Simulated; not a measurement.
`CC[SiH](C)F`. Charge 0, multiplicity 1.

Z-matrix (Å, degrees):
```
C
C 1 1.527
H 1 1.093 2 111.3
H 1 1.093 2 111.6 3 120.1
H 1 1.093 2 111.6 3 -119.9
Si 2 1.864 1 114.4 3 58.5
H 2 1.096 1 110.4 3 -63.1
H 2 1.097 1 110.6 3 -179.6
F 6 1.610 2 108.0 1 -61.1
C 6 1.858 2 113.1 1 58.2
H 6 1.489 2 110.3 1 -177.3
H 10 1.093 6 111.3 2 -58.6
H 10 1.094 6 110.5 2 61.5
H 10 1.092 6 110.8 2 -178.9
```

Q: What are the harmonic wavenumbers in cm⁻¹ at PBE0-D4/def2-TZVP (finite differences of forces, unscaled)? (Best estimate.)

A: Computed: 64, 147, 153, 169, 239, 266, 381, 620, 648, 678, 743, 775, 826, 894, 901, 983, 988, 1053, 1258, 1270, 1279, 1407, 1438, 1445, 1450, 1495, 1501, 2204, 3036, 3047, 3050, 3077, 3114, 3122, 3132, 3139.

Q: Is this a minimum?

A: Yes, all 36 modes are real.

Q: Give the ideal-gas thermochemistry at 298.15 K and 1 bar (rigid rotor, harmonic oscillator; point group C1, symmetry number 1).

A: Zero-point energy 299.0 kJ/mol; H(298) − E = 321.9 kJ/mol; entropy 357.1 J/(mol·K), of which translation 165.3, rotation 111.9, vibration 80.0; G(298) − E = 215.5 kJ/mol. Modes under 100 cm⁻¹ are hindered rotations or soft bends, so the harmonic entropy is rough.

Q: Rotational constants (cm⁻¹)?

A: 0.1583, 0.09417, 0.07731.

Wall times of runs on this molecule (14 atoms): PBE0-D4/def2-TZVP relaxation, 8 s; PBE0-D4/def2-TZVP vibrational analysis, 81 s. They ran on 4 threads of AMD EPYC 9R45. The hosts were shared, and the program was a development build.
